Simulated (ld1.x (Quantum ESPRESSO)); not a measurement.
**holmium (Ho): ultrasoft pseudisation with PBE, scalar-relativistic reference atom.**

ld1.x (Quantum ESPRESSO) 7.5 input, shortened:

```
&input
   title='Ho', zed=67., rel=1, dft='PBE', iswitch=3,
   config='[Xe] 4f10 5d1 5f-2 6s2 6p0'
 /
 &inputp
   pseudotype=3, tm=.true., lloc=-1, rcloc=3.05,
   nlcc=.true., new_core_ps=.true.
 /
8
5S  1  0   2.00   0.00  2.05  2.20  0.0
6S  2  0   2.00   0.00  2.05  2.20  0.0
5P  2  1   6.00   0.00  1.95  2.25  0.0
6P  3  1   0.00   0.00  1.95  2.25  0.0
5D  3  2   1.00   0.00  2.35  3.20  0.0
5D  3  2   0.00   0.20  2.35  3.20  0.0
5F  4  3  -2.00  -0.10  2.70  3.75  0.0
5F  4  3  -2.00   2.35  2.70  3.75  0.0
 &test
   configts(1)='5s2 5p6 5d1 6s2 6p0'
 /
```

All-electron outer shells of the reference configuration (PBE, scalar-relativistic, ld1.x):

```
shell  level (eV)  outermost node (bohr)  outermost maximum (bohr)
   4d     -166.33                   0.25                      0.52
   5s      -54.41                   0.61                      1.13
   5p      -29.13                   0.66                      1.28
   4f       -9.36                      –                      0.52
   6s       -4.34                   1.52                      3.26
   5d       -2.20                   0.74                      1.91
   6p       -1.33                   1.84                      4.46
```

**Question.** Does the generator finish with these settings?

**Answer.** Yes, a potential is produced.

**Question.** Is the overlap operator S = 1 + Σ q|β⟩⟨β| positive definite (Bessel basis up to 400 Ry)?

**Answer.** Barely: its lowest eigenvalue is 0.026 (s channel).

Its largest configuration-test error is +2950 meV (5s2 5p6 5d1 6s0 6p0), which is poor. Test run stopped at test 7 of 7 (negative rho), 1 before it not solved. Not counted: 5s2 5p6 5d0 6s2 6p0 (solver errors, printed error -14.9 eV).

A Bessel basis up to 400 Ry misses an occupied level by 2.82 Ry, so cutoffs and ghosts were not judged. The potential misses its own reference levels by up to 2.3 eV, so it is not fit for use.

Timing: the calculation behind this took 5 s of wall time on one thread (processor not recorded).
